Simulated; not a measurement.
A nudged elastic band was laid between two geometries of C2H4SSi (8 atoms, charge 0, multiplicity 1).

The calculation used RKS r2SCAN/def2-SVP.

```json
{
  "movable images": "9",
  "climbing image": "yes",
  "spring": "5.0 eV/Å²",
  "optimiser": "quadratic models (default)",
  "start path": "IDPP",
  "force threshold": "0.05 eV/Å",
  "iteration limit": "60",
  "end points": "relaxed"
}
```

Image 0:

```xyz
8
Properties=species:S:1:pos:R:3
C 0.037 1.634 -0.358
C 0.023 0.238 0.016
Si 0.117 -1.141 0.974
S -0.205 -2.992 -0.072
H -0.197 1.641 -1.445
H -0.750 2.249 0.117
H 1.018 2.133 -0.260
H -0.043 -3.762 1.029
```

Image 10:

```xyz
8
Properties=species:S:1:pos:R:3
C 0.069 1.610 -0.448
C 0.006 0.227 -0.030
Si 0.325 -1.147 0.884
S -0.647 -2.942 0.209
H 0.038 1.657 -1.555
H -0.730 2.260 -0.047
H 1.049 2.056 -0.187
H -0.110 -3.721 1.174
```

(1) What changes between the two ends?

(2) Give the energies along the band, and the barrier.

The band took 4 iterations and of the order of 6 core-minutes.

Results:

(1) No bond is made or broken.

(2) The forces met the threshold. The highest image is number 10 of 0 to 10, 0.7 kJ/mol above the first end and 0.0 kJ/mol above the last; the last end lies 0.7 kJ/mol above the first. The highest image is an end point: on this band no image between the ends rises above it.

| image | path coordinate (Å) | energy (kJ/mol) |
| --- | --- | --- |
| 0 | 0.00 | 0.0 |
| 1 | 0.06 | 0.0 |
| 2 | 0.11 | 0.1 |
| 3 | 0.17 | 0.1 |
| 4 | 0.23 | 0.2 |
| 5 | 0.28 | 0.3 |
| 6 | 0.34 | 0.4 |
| 7 | 0.40 | 0.5 |
| 8 | 0.45 | 0.6 |
| 9 | 0.51 | 0.7 |
| 10 | 0.55 | 0.7 |

Time of the run: 2.9 min on 2 CPU threads of a shared host.
